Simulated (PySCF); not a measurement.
A series of related molecules.

All values: PBE0/pcSseg-1 (PySCF) at GFN2-xTB geometries, gas phase, one conformer each.

**Question.** Rank by the highest Hirshfeld charge on any atom, lowest value first.
A. `O=CC1=CC(C(=O)F)=CC=C1`
B. `O=C(F)c1ccccc1C(F)(F)F`
C. `c1ccc([SiH3])cc1C(=O)F`

**Answer.** A (+0.232 e), B (+0.259 e), C (+0.322 e).

**Question.** Rank by dipole moment, lowest first.
A. `[O:1]=[C:2]([F:3])[c:4]1[cH:5][cH:6][cH:7][c:8]([Cl:9])[cH:10]1` with O1–C2–C4–C5 0°
B. `[O:1]=[C:2]([F:3])[c:4]1[cH:5][cH:6][cH:7][c:8]([SiH3:9])[cH:10]1` with O1–C2–C4–C5 180°
C. `[O:1]=[C:2]([F:3])[c:4]1[cH:5][cH:6][cH:7][cH:8][c:9]1[C:10]([F:11])([F:12])[F:13]` with O1–C2–C4–C5 180°
D. `[CH3:1][c:2]1[cH:3][cH:4][cH:5][c:6]([C:7](=[O:8])[F:9])[cH:10]1` with C5–C6–C7–O8 180°
E. `[O:1]=[CH:2][c:3]1[cH:4][cH:5][cH:6][c:7]([C:8](=[O:9])[F:10])[cH:11]1` with O1–C2–C3–C4 180°, C6–C7–C8–O9 0°
F. `[CH3:1][S:2][c:3]1[cH:4][cH:5][cH:6][c:7]([C:8](=[O:9])[F:10])[cH:11]1` with C1–S2–C3–C4 180°, C6–C7–C8–O9 180°

**Answer.** F (2.88 D), A (3.22 D), B (3.94 D), D (4.41 D), E (4.76 D), C (5.59 D).

**Question.** Rank by HOMO–LUMO gap, highest first.
A. `CSc1cccc(C(=O)F)c1`
B. `O=C(F)c1cccc(Cl)c1`
C. `O=C(F)c1ccccc1C(F)(F)F`
D. `O=C(F)c1cc(ccc1)C`

**Answer.** C (6.09 eV), D (5.77 eV), B (5.54 eV), A (4.55 eV).

All values together:

| SMILES | change | formula | μ (D) | HOMO (eV) | LUMO (eV) | lowest IAO charge (e) | highest IAO charge (e) | lowest Hirshfeld charge (e) | highest Hirshfeld charge (e) |
| --- | --- | --- | --- | --- | --- | --- | --- | --- | --- |
| O=C(F)c1ccccc1 | parent | C7H5FO | 4.09 | -8.08 | -2.01 | -0.391 (O) | +0.603 (C) | -0.225 (O) | +0.229 (C) |
| O=C(F)c1cccc([SiH3])c1 | H replaced by SiH3 | C7H7FOSi | 3.94 | -8.07 | -2.08 | -0.390 (O) | +0.607 (Si) | -0.224 (O) | +0.322 (Si) |
| O=Cc1cccc(C(=O)F)c1 | H replaced by CHO | C8H5FO2 | 4.76 | -8.03 | -2.54 | -0.387 (O) | +0.606 (C) | -0.220 (O) | +0.232 (C) |
| O=C(F)c1ccccc1C(F)(F)F | H replaced by CF3 | C8H4F4O | 5.59 | -8.61 | -2.52 | -0.359 (O) | +0.805 (C) | -0.210 (O) | +0.259 (C) |
| O=C(F)c1cccc(Cl)c1 | H replaced by Cl | C7H4ClFO | 3.22 | -7.83 | -2.30 | -0.386 (O) | +0.606 (C) | -0.219 (O) | +0.232 (C) |
| CSc1cccc(C(=O)F)c1 | H replaced by SCH3 | C8H7FOS | 2.88 | -6.60 | -2.05 | -0.508 (C) | +0.605 (C) | -0.226 (O) | +0.230 (C) |
| Cc1cccc(C(=O)F)c1 | H replaced by CH3 | C8H7FO | 4.41 | -7.72 | -1.94 | -0.428 (C) | +0.603 (C) | -0.226 (O) | +0.228 (C) |

Conformers: `[O:1]=[C:2]([F:3])[c:4]1[cH:5][cH:6][cH:7][cH:8][cH:9]1` with O1–C2–C4–C5 180°; `[O:1]=[C:2]([F:3])[c:4]1[cH:5][cH:6][cH:7][c:8]([SiH3:9])[cH:10]1` with O1–C2–C4–C5 180°; `[O:1]=[CH:2][c:3]1[cH:4][cH:5][cH:6][c:7]([C:8](=[O:9])[F:10])[cH:11]1` with O1–C2–C3–C4 180°, C6–C7–C8–O9 0°; `[O:1]=[C:2]([F:3])[c:4]1[cH:5][cH:6][cH:7][cH:8][c:9]1[C:10]([F:11])([F:12])[F:13]` with O1–C2–C4–C5 180°; `[O:1]=[C:2]([F:3])[c:4]1[cH:5][cH:6][cH:7][c:8]([Cl:9])[cH:10]1` with O1–C2–C4–C5 0°; `[CH3:1][S:2][c:3]1[cH:4][cH:5][cH:6][c:7]([C:8](=[O:9])[F:10])[cH:11]1` with C1–S2–C3–C4 180°, C6–C7–C8–O9 180°; `[CH3:1][c:2]1[cH:3][cH:4][cH:5][c:6]([C:7](=[O:8])[F:9])[cH:10]1` with C5–C6–C7–O8 180°.

**Question.** Give the shifts from the parent, `O=C(F)c1ccccc1`.

**Answer.** 
| SMILES | change in μ (D) | change in HOMO (eV) | change in LUMO (eV) |
| --- | --- | --- | --- |
| O=C(F)c1cccc([SiH3])c1 | -0.15 | +0.01 | -0.07 |
| O=Cc1cccc(C(=O)F)c1 | +0.67 | +0.05 | -0.53 |
| O=C(F)c1ccccc1C(F)(F)F | +1.50 | -0.53 | -0.51 |
| O=C(F)c1cccc(Cl)c1 | -0.87 | +0.25 | -0.29 |
| CSc1cccc(C(=O)F)c1 | -1.21 | +1.48 | -0.04 |
| Cc1cccc(C(=O)F)c1 | +0.32 | +0.36 | +0.07 |

Timing: 7 timed runs behind this (PBE0/pcSseg-1 NMR shielding; inputs of 14 to 18 atoms) needed 22 s to 2.6 min of wall time each (median 47 s), on one thread of various Arm Neoverse and Intel Xeon processors (where recorded). Some hosts were shared with other jobs.
